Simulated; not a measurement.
## Molecular dynamics of F$_{2}$GeH$_{2}$

input.yaml

```yaml
crystal:
  periodic: [false, false, false]
  atoms:
    - { symbol: Ge, position_ang: [0.239217, -0.090126, -0.338379] }
    - { symbol: F, position_ang: [0.941728, 0.015382, 1.539306] }
    - { symbol: H, position_ang: [1.660417, 0.070123, 0.453043] }
    - { symbol: F, position_ang: [-0.75989, 1.337707, -0.466663] }
    - { symbol: H, position_ang: [-0.826772, -1.226986, -0.299407] }
basis:
  gaussian: { orbitals: def2-SVP }
hamiltonian:
  xc: b3lyp
md:
  timestep: 0.5
  n_steps: 200
  ensemble: nve
  temperature: 300.0
  initial_velocities: maxwell_boltzmann
  seed: 11308
```

Run as:

```bash
$ dft run input.yaml --threads 1 --pin off --max-ram 2048MiB --backend cpu --events-out ev --progress --plain --runs-dir out
```

It starts at the highest image of a converged band. Of that band: Neighbouring images differ by up to 1.7 eV, so the band resolves the path poorly. A vibrational analysis at the climbing image gives one clearly imaginary mode, 1301i cm⁻¹: a first-order saddle point.

Output, in part (one step line in 3, the closing report, with atoms numbered from 0):

```
md step     0: t =     0.00 fs  T =   300.0 K  F+E_penalty+E_count = -61973.45165838 eV  E_kin = 0.116334 eV  conserved = -61973.33532438 eV  (24 SCF iters)
md step     3: t =     1.50 fs  T =   293.2 K  F+E_penalty+E_count = -61973.44900884 eV  E_kin = 0.113686 eV  conserved = -61973.33532322 eV  (28 SCF iters)
md step     6: t =     3.00 fs  T =   273.4 K  F+E_penalty+E_count = -61973.44133706 eV  E_kin = 0.106028 eV  conserved = -61973.33530886 eV  (28 SCF iters)
md step     9: t =     4.50 fs  T =   246.2 K  F+E_penalty+E_count = -61973.43076931 eV  E_kin = 0.095483 eV  conserved = -61973.33528641 eV  (28 SCF iters)
md step    12: t =     6.00 fs  T =   220.1 K  F+E_penalty+E_count = -61973.42060469 eV  E_kin = 0.085347 eV  conserved = -61973.33525790 eV  (28 SCF iters)
md step    15: t =     7.50 fs  T =   206.0 K  F+E_penalty+E_count = -61973.41508079 eV  E_kin = 0.079866 eV  conserved = -61973.33521519 eV  (27 SCF iters)
md step    18: t =     9.00 fs  T =   220.2 K  F+E_penalty+E_count = -61973.42054399 eV  E_kin = 0.085401 eV  conserved = -61973.33514336 eV  (27 SCF iters)
md step    21: t =    10.50 fs  T =   290.2 K  F+E_penalty+E_count = -61973.44757543 eV  E_kin = 0.112517 eV  conserved = -61973.33505845 eV  (27 SCF iters)
md step    24: t =    12.00 fs  T =   446.3 K  F+E_penalty+E_count = -61973.50822113 eV  E_kin = 0.173054 eV  conserved = -61973.33516741 eV  (27 SCF iters)
md step    27: t =    13.50 fs  T =   656.0 K  F+E_penalty+E_count = -61973.59025842 eV  E_kin = 0.254396 eV  conserved = -61973.33586286 eV  (26 SCF iters)
md step    30: t =    15.00 fs  T =   785.9 K  F+E_penalty+E_count = -61973.64014502 eV  E_kin = 0.304752 eV  conserved = -61973.33539302 eV  (26 SCF iters)
md step    33: t =    16.50 fs  T =  1054.4 K  F+E_penalty+E_count = -61973.74393526 eV  E_kin = 0.408856 eV  conserved = -61973.33507891 eV  (26 SCF iters)
md step    36: t =    18.00 fs  T =  1445.9 K  F+E_penalty+E_count = -61973.89793970 eV  E_kin = 0.560676 eV  conserved = -61973.33726369 eV  (26 SCF iters)
md step    39: t =    19.50 fs  T =  1454.1 K  F+E_penalty+E_count = -61973.89945719 eV  E_kin = 0.563862 eV  conserved = -61973.33559526 eV  (27 SCF iters)
md step    42: t =    21.00 fs  T =  1527.1 K  F+E_penalty+E_count = -61973.92688082 eV  E_kin = 0.592173 eV  conserved = -61973.33470811 eV  (26 SCF iters)
md step    45: t =    22.50 fs  T =  1942.0 K  F+E_penalty+E_count = -61974.08970006 eV  E_kin = 0.753066 eV  conserved = -61973.33663386 eV  (26 SCF iters)
md step    48: t =    24.00 fs  T =  2122.4 K  F+E_penalty+E_count = -61974.15980870 eV  E_kin = 0.823029 eV  conserved = -61973.33677941 eV  (25 SCF iters)
md step    51: t =    25.50 fs  T =  2113.0 K  F+E_penalty+E_count = -61974.15383339 eV  E_kin = 0.819364 eV  conserved = -61973.33446938 eV  (26 SCF iters)
md step    54: t =    27.00 fs  T =  2310.5 K  F+E_penalty+E_count = -61974.23356280 eV  E_kin = 0.895978 eV  conserved = -61973.33758500 eV  (26 SCF iters)
md step    57: t =    28.50 fs  T =  2098.2 K  F+E_penalty+E_count = -61974.14877773 eV  E_kin = 0.813633 eV  conserved = -61973.33514452 eV  (25 SCF iters)
md step    60: t =    30.00 fs  T =  2080.5 K  F+E_penalty+E_count = -61974.14155818 eV  E_kin = 0.806762 eV  conserved = -61973.33479615 eV  (26 SCF iters)
md step    63: t =    31.50 fs  T =  2361.7 K  F+E_penalty+E_count = -61974.25327121 eV  E_kin = 0.915812 eV  conserved = -61973.33745939 eV  (26 SCF iters)
md step    66: t =    33.00 fs  T =  2237.9 K  F+E_penalty+E_count = -61974.20303557 eV  E_kin = 0.867808 eV  conserved = -61973.33522797 eV  (25 SCF iters)
md step    69: t =    34.50 fs  T =  2263.4 K  F+E_penalty+E_count = -61974.21352578 eV  E_kin = 0.877705 eV  conserved = -61973.33582038 eV  (26 SCF iters)
md step    72: t =    36.00 fs  T =  2340.6 K  F+E_penalty+E_count = -61974.24468587 eV  E_kin = 0.907633 eV  conserved = -61973.33705241 eV  (29 SCF iters)
md step    75: t =    37.50 fs  T =  2096.7 K  F+E_penalty+E_count = -61974.14754115 eV  E_kin = 0.813045 eV  conserved = -61973.33449656 eV  (30 SCF iters)
md step    78: t =    39.00 fs  T =  2226.8 K  F+E_penalty+E_count = -61974.19902388 eV  E_kin = 0.863519 eV  conserved = -61973.33550471 eV  (29 SCF iters)
md step    81: t =    40.50 fs  T =  2412.9 K  F+E_penalty+E_count = -61974.27354819 eV  E_kin = 0.935690 eV  conserved = -61973.33785842 eV  (29 SCF iters)
md step    84: t =    42.00 fs  T =  2210.8 K  F+E_penalty+E_count = -61974.19082524 eV  E_kin = 0.857286 eV  conserved = -61973.33353877 eV  (29 SCF iters)
md step    87: t =    43.50 fs  T =  2444.5 K  F+E_penalty+E_count = -61974.28568413 eV  E_kin = 0.947921 eV  conserved = -61973.33776294 eV  (29 SCF iters)
md step    90: t =    45.00 fs  T =  2326.8 K  F+E_penalty+E_count = -61974.23805487 eV  E_kin = 0.902275 eV  conserved = -61973.33577947 eV  (27 SCF iters)
md step    93: t =    46.50 fs  T =  2186.0 K  F+E_penalty+E_count = -61974.18211314 eV  E_kin = 0.847676 eV  conserved = -61973.33443680 eV  (29 SCF iters)
md step    96: t =    48.00 fs  T =  2432.1 K  F+E_penalty+E_count = -61974.28006770 eV  E_kin = 0.943107 eV  conserved = -61973.33696022 eV  (29 SCF iters)
md step    99: t =    49.50 fs  T =  2370.0 K  F+E_penalty+E_count = -61974.25518533 eV  E_kin = 0.919044 eV  conserved = -61973.33614106 eV  (30 SCF iters)
md step   102: t =    51.00 fs  T =  2311.7 K  F+E_penalty+E_count = -61974.23142227 eV  E_kin = 0.896422 eV  conserved = -61973.33500069 eV  (29 SCF iters)
md step   105: t =    52.50 fs  T =  2450.9 K  F+E_penalty+E_count = -61974.28795844 eV  E_kin = 0.950397 eV  conserved = -61973.33756130 eV  (29 SCF iters)
md step   108: t =    54.00 fs  T =  2173.9 K  F+E_penalty+E_count = -61974.17766884 eV  E_kin = 0.843014 eV  conserved = -61973.33465528 eV  (30 SCF iters)
md step   111: t =    55.50 fs  T =  2225.5 K  F+E_penalty+E_count = -61974.19813271 eV  E_kin = 0.862987 eV  conserved = -61973.33514568 eV  (30 SCF iters)
md step   114: t =    57.00 fs  T =  2453.3 K  F+E_penalty+E_count = -61974.28916610 eV  E_kin = 0.951353 eV  conserved = -61973.33781275 eV  (28 SCF iters)
md step   117: t =    58.50 fs  T =  2267.6 K  F+E_penalty+E_count = -61974.21312797 eV  E_kin = 0.879340 eV  conserved = -61973.33378846 eV  (29 SCF iters)
md step   120: t =    60.00 fs  T =  2448.6 K  F+E_penalty+E_count = -61974.28686804 eV  E_kin = 0.949499 eV  conserved = -61973.33736933 eV  (27 SCF iters)
md step   123: t =    61.50 fs  T =  2363.6 K  F+E_penalty+E_count = -61974.25272445 eV  E_kin = 0.916551 eV  conserved = -61973.33617353 eV  (28 SCF iters)
md step   126: t =    63.00 fs  T =  2169.7 K  F+E_penalty+E_count = -61974.17574527 eV  E_kin = 0.841352 eV  conserved = -61973.33439320 eV  (28 SCF iters)
md step   129: t =    64.50 fs  T =  2410.3 K  F+E_penalty+E_count = -61974.27108693 eV  E_kin = 0.934657 eV  conserved = -61973.33642952 eV  (29 SCF iters)
md step   132: t =    66.00 fs  T =  2476.9 K  F+E_penalty+E_count = -61974.29749478 eV  E_kin = 0.960476 eV  conserved = -61973.33701925 eV  (29 SCF iters)
md step   135: t =    67.50 fs  T =  2337.9 K  F+E_penalty+E_count = -61974.24077682 eV  E_kin = 0.906605 eV  conserved = -61973.33417171 eV  (29 SCF iters)
md step   138: t =    69.00 fs  T =  2481.2 K  F+E_penalty+E_count = -61974.29997877 eV  E_kin = 0.962174 eV  conserved = -61973.33780455 eV  (29 SCF iters)
md step   141: t =    70.50 fs  T =  2180.9 K  F+E_penalty+E_count = -61974.18080082 eV  E_kin = 0.845723 eV  conserved = -61973.33507754 eV  (29 SCF iters)
md step   144: t =    72.00 fs  T =  2087.3 K  F+E_penalty+E_count = -61974.14422408 eV  E_kin = 0.809421 eV  conserved = -61973.33480313 eV  (29 SCF iters)
md step   147: t =    73.50 fs  T =  2288.4 K  F+E_penalty+E_count = -61974.22500513 eV  E_kin = 0.887403 eV  conserved = -61973.33760207 eV  (29 SCF iters)
md step   150: t =    75.00 fs  T =  2064.3 K  F+E_penalty+E_count = -61974.13540406 eV  E_kin = 0.800513 eV  conserved = -61973.33489137 eV  (25 SCF iters)
md step   153: t =    76.50 fs  T =  2033.5 K  F+E_penalty+E_count = -61974.12472271 eV  E_kin = 0.788541 eV  conserved = -61973.33618131 eV  (25 SCF iters)
md step   156: t =    78.00 fs  T =  1984.8 K  F+E_penalty+E_count = -61974.10646497 eV  E_kin = 0.769664 eV  conserved = -61973.33680081 eV  (25 SCF iters)
md step   159: t =    79.50 fs  T =  1672.9 K  F+E_penalty+E_count = -61973.98310226 eV  E_kin = 0.648716 eV  conserved = -61973.33438655 eV  (25 SCF iters)
md step   162: t =    81.00 fs  T =  1772.7 K  F+E_penalty+E_count = -61974.02314461 eV  E_kin = 0.687409 eV  conserved = -61973.33573596 eV  (25 SCF iters)
md step   165: t =    82.50 fs  T =  1862.7 K  F+E_penalty+E_count = -61974.06015971 eV  E_kin = 0.722326 eV  conserved = -61973.33783349 eV  (24 SCF iters)
md step   168: t =    84.00 fs  T =  1602.7 K  F+E_penalty+E_count = -61973.95494721 eV  E_kin = 0.621502 eV  conserved = -61973.33344562 eV  (25 SCF iters)
md step   171: t =    85.50 fs  T =  1816.2 K  F+E_penalty+E_count = -61974.04218127 eV  E_kin = 0.704290 eV  conserved = -61973.33789087 eV  (26 SCF iters)
md step   174: t =    87.00 fs  T =  1649.4 K  F+E_penalty+E_count = -61973.97500122 eV  E_kin = 0.639607 eV  conserved = -61973.33539403 eV  (26 SCF iters)
md step   177: t =    88.50 fs  T =  1556.1 K  F+E_penalty+E_count = -61973.93794846 eV  E_kin = 0.603423 eV  conserved = -61973.33452537 eV  (27 SCF iters)
md step   180: t =    90.00 fs  T =  1795.0 K  F+E_penalty+E_count = -61974.03361719 eV  E_kin = 0.696063 eV  conserved = -61973.33755419 eV  (25 SCF iters)
md step   183: t =    91.50 fs  T =  1606.8 K  F+E_penalty+E_count = -61973.95831697 eV  E_kin = 0.623069 eV  conserved = -61973.33524775 eV  (26 SCF iters)
md step   186: t =    93.00 fs  T =  1627.1 K  F+E_penalty+E_count = -61973.96701300 eV  E_kin = 0.630946 eV  conserved = -61973.33606659 eV  (27 SCF iters)
md step   189: t =    94.50 fs  T =  1716.4 K  F+E_penalty+E_count = -61974.00264532 eV  E_kin = 0.665576 eV  conserved = -61973.33706888 eV  (25 SCF iters)
md step   192: t =    96.00 fs  T =  1470.5 K  F+E_penalty+E_count = -61973.90456375 eV  E_kin = 0.570236 eV  conserved = -61973.33432726 eV  (27 SCF iters)
md step   195: t =    97.50 fs  T =  1613.5 K  F+E_penalty+E_count = -61973.96155921 eV  E_kin = 0.625672 eV  conserved = -61973.33588770 eV  (27 SCF iters)
md step   198: t =    99.00 fs  T =  1687.2 K  F+E_penalty+E_count = -61973.99202153 eV  E_kin = 0.654258 eV  conserved = -61973.33776387 eV  (29 SCF iters)
md step   200: t =   100.00 fs  T =  1481.5 K  F+E_penalty+E_count = -61973.90839813 eV  E_kin = 0.574485 eV  conserved = -61973.33391292 eV  (25 SCF iters)
Total energy: -61973.90858554 eV, -2277.4991330948 hartree
Atom 0 at     0.052530    -0.146783    -0.792336 Å, force     0.206026     0.072195    -0.419842 eV/Å
Atom 1 at     1.648036     0.183383     3.019662 Å, force     2.697868     0.034388     2.919296 eV/Å
Atom 2 at     1.073310     0.171645     2.368047 Å, force    -2.754206    -0.028685    -2.878412 eV/Å
Atom 3 at    -0.730624     1.378019    -0.342673 Å, force    -0.022949    -0.359241     0.202083 eV/Å
Atom 4 at    -0.651982    -1.172364     0.256679 Å, force    -0.126739     0.281343     0.176876 eV/Å
Dipole moment:    -0.079684    -0.299221    -0.407912 e Å
```

All steps were run. The conserved energy stayed within 0.57 meV per atom of its start (net change 0.28 meV per atom), so the integration is sound. The kinetic energy rose, since the run started high on the potential surface and went downhill. It ends in pieces (FGeH + FH), so much of that is their flight and rotation, not heat. A run of 0.1 ps of so small a system gives no equilibrium averages. The orbitals stay closed-shell, which can raise the energy where a bond breaks towards radicals; this wasn't checked here.

Between its relaxed ends the band would form F2–H3 and break Ge1–F2, Ge1–H3. These pairs go: F2–H3 1.30 → 0.87 Å, Ge1–F2 2.01 → 4.15 Å, Ge1–H3 1.63 → 3.34 Å. In the last frame they stand as after the step (other bonds may differ from the relaxed reactants and products). It ends as FGeH + FH. Pairs count as bonded within 1.25 times the sum of covalent radii (0.12 Å more for H–H).

Last frame:

```xyz
5
Properties=species:S:1:pos:R:3
Ge 0.052 -0.147 -0.792
F 1.648 0.183 3.020
H 1.073 0.172 2.368
F -0.731 1.378 -0.343
H -0.652 -1.172 0.257
```

Time of the run: 6 min on 1 thread of Arm Neoverse V2 (shared host), peak memory 0.13 GiB.
